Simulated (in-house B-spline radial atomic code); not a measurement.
Fr⁺. Computed with a B-spline radial atomic code. Model: non-relativistic spherical atom: semilocal Troullier-Martins pseudo-atom, one channel per l, against all electrons, high spin, G0W0 and RPA with empty states to l = 8, local potential for every l without a channel, a model core (radius 0 = none) keeps its share of the functional.

The core holds an angular momentum without a channel of its own, so the local potential lets valence electrons into it.

Without relativity these are model numbers for so heavy an element.

What the tables leave out is listed at the end.

The pseudopotential gives back the lowest level of each angular momentum of its own functional in the configuration it was made in; a second state of the same l is only approximately right. Exact exchange, RPA and GW see the smooth pseudo-orbitals and miss the exchange with the core, for which the functional's share stands in. The column with an uncorrelated core keeps all orbitals and exact exchange, and so separates missing core correlation from pseudisation. Only the three outermost levels and the lowest empty one were computed. RPA here is direct RPA, with no exchange kernel, and its energies carry an (l + 1/2)⁻⁴ tail. A hybrid on a potential with a model core restores only its own semilocal share of the core's exchange.

Command:
```bash
python run_psgw.py task.json out
```
Settings (lengths in bohr, energies in hartree):
```
Z                      87
electrons              86
configuration          [Xe] 4f14 5d10 6s2 6p6
generated_in           [Rn] 7s1
functional             pbe,pbe
core_shells            13
radius_factor          1
core_correction        False
```

Cost of the run: 26 s on 1 thread of Intel(R) Xeon(R) Platinum 8488C (Sapphire Rapids) (shared host).

Given: made with PBE; model core radius 0 bohr; local radius 2 bohr; mean-field start PBE.

Valence shells of the generating configuration: 6s, 6p, 7s.

Channel: s 1.781, p 2.002, d 3.244 (radii in bohr).

Computed: largest level miss in the spin-unpolarised generating configuration 0.018 eV; valence RPA correlation energy all-electron orbitals -0.33408 hartree; valence RPA correlation energy pseudo -0.37117 hartree; pseudo-atom RPA polarisability 19.022 bohr³.

| level | occupied | mean-field all-electron (eV) | mean-field pseudo minus all (eV) | G0W0 all-electron (eV) | G0W0 uncorrelated core minus all (eV) | G0W0 pseudo minus all (eV) | exchange self-energy all-electron (eV) | exchange self-energy pseudo (eV) |
| --- | --- | --- | --- | --- | --- | --- | --- | --- |
| 6p | 1 | -17.333 | -0.027 | -21.867 | 0.382 | 0.172 | -19.722 | -15.799 |
| 7s (empty) | 0 | -5.1857 | -0.048 | -3.5241 | 0.099 | -0.017 | -1.4426 | -0.76964 |

Problem. What is the all-electron RPA polarisability, core included?

Solution. 18.989 bohr³.

Given: mean-field start PBE0.

Computed: valence RPA correlation energy pseudo -0.34295 hartree; all-electron RPA polarisability, core included 17.185 bohr³; pseudo-atom RPA polarisability 17.308 bohr³.

| level | occupied | mean-field all-electron (eV) | mean-field pseudo minus all (eV) | G0W0 all-electron (eV) | G0W0 uncorrelated core minus all (eV) | G0W0 pseudo minus all (eV) | exchange self-energy all-electron (eV) | exchange self-energy pseudo (eV) |
| --- | --- | --- | --- | --- | --- | --- | --- | --- |
| 6p | 1 | -18.682 | 0.034 | -22.03 | 0.377 | 0.184 | -19.696 | -15.806 |
| 7s (empty) | 0 | -4.6163 | -0.054 | -3.5542 | 0.086 | -0.02 | -1.2347 | -0.67723 |

Problem. What is the valence RPA correlation energy all-electron orbitals?

Solution. -0.30752 hartree.

Given: mean-field start Hartree-Fock.

Computed: valence RPA correlation energy pseudo -0.28025 hartree; all-electron RPA polarisability, core included 14.135 bohr³; pseudo-atom RPA polarisability 14.143 bohr³.

```
     level  occupied  mean-field all-electron (eV)  mean-field pseudo minus all (eV)  G0W0 all-electron (eV)  G0W0 uncorrelated core minus all (eV)  G0W0 pseudo minus all (eV)  exchange self-energy all-electron (eV)  exchange self-energy pseudo (eV)
        6p         1                       -21.613                             0.076                 -22.411                                  0.355                       0.319                                 -19.427                           -15.752
        6s         1                       -35.176                             0.069                 -33.633                                  0.364                       0.501                                 -25.392                           -20.238
7s (empty)         0                         -3.19                            -0.036                 -3.5326                                   0.04                      -0.022                                -0.58554                          -0.34799
```

Problem. What is the valence RPA correlation energy all-electron orbitals?

Solution. -0.24964 hartree.

Among the listed levels the largest G0W0 shift of the pseudo-atom is +0.50 eV, for 6s on the Hartree-Fock start, while leaving the core uncorrelated moves that level by +0.36 eV. The rest, +0.14 eV, comes from pseudisation and the lost core exchange. Not in the tables (levels of low weight, unsolved or above zero; the highest and the empty levels are kept at any weight): on PBE the G0W0 levels 6s (pseudo minus all +0.25 eV, weights 0.26 and 0.36); on PBE0 the G0W0 levels 6s (pseudo minus all +0.50 eV, weights 0.63 and 0.64).
